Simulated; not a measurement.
## A barrier at the coupled-cluster level

Start structure (CH5BFNS, singlet), relaxed at PBE0-D4/def2-TZVP:

```xyz
10
angstrom
B -0.3680 0.0156 -0.9013
S 0.0808 -0.3716 -2.6309
N 0.5434 -0.1789 0.1337
C 0.3013 0.0910 1.5325
H 1.4587 -0.5371 -0.0808
F -1.5912 0.4918 -0.6323
H -1.1070 -0.0096 -3.1370
H 0.4002 -0.8144 2.1387
H -0.7122 0.4703 1.6553
H 0.9942 0.8429 1.9220
```

The step: CH₅BFNS ([CH3][NH][B]([F])[SH]) → CH₃BFN ([CH3][N][B][F]) + H₂S; bonds formed: S2–H5; bonds broken: B1–S2, N3–H5. Computed with an electronic-structure code (basis: def2-TZVPP and def2-QZVPP); correlated methods freeze the cores. Extrapolation: Hartree–Fock as exp(−7.88 √X), correlation as X^−2.97. Energies below are by CCSD(T) at an estimated basis limit (MP2 extrapolated from triple and quadruple zeta, plus CCSD(T) − MP2 in triple zeta).

**Question.** What are the electronic barrier and the energy of the step, from the start structure to the end structure? (An estimate is asked for; the value comes from the calculation.)

**Answer.** The calculation gives: Barrier 288.1 kJ/mol; step energy 235.2 kJ/mol (uphill); reverse barrier, their difference, 52.9 kJ/mol. Barrier and step energy count from the start structure, the reverse barrier from the end structure.

The saddle point: One imaginary mode of 490i cm⁻¹.
```csv
pair,start (Å),saddle (Å),end (Å)
S2–H5,2.90,1.40,1.34
B1–S2,1.83,2.04,3.36
N3–H5,1.01,1.85,3.04
```

Zero-point energy (harmonic, PBE0-D4): ZPE is 189.6 kJ/mol at the start and 172.1 kJ/mol at the saddle, so the barrier goes from 288.1 to 270.6 kJ/mol.

First-order rate constant out of the start structure at 698 K by transition-state theory, with harmonic vibrational free energies alone and no tunnelling: ΔA‡ = 271.7 kJ/mol, so k = (kB T/h) exp(−ΔA‡/kB T) ≈ 10^-7 s⁻¹ (an order of magnitude at best: rotation, the number of equivalent paths and anharmonicity are left out).

T1 diagnostic: at most 0.014.

Labels in which every atom is bracketed show which atoms are joined, not bond orders.

For scale, one of the runs: CCSD(T)/def2-TZVPP, 236 basis functions, launched by `dft run in.yaml --threads 4 --pin off --events-out ev --progress --plain --max-ram 9574MiB`. Hardware: 4 CPU threads of an Arm Neoverse V1, shared host. Wall time 110 s; peak host memory 4.5 GiB.
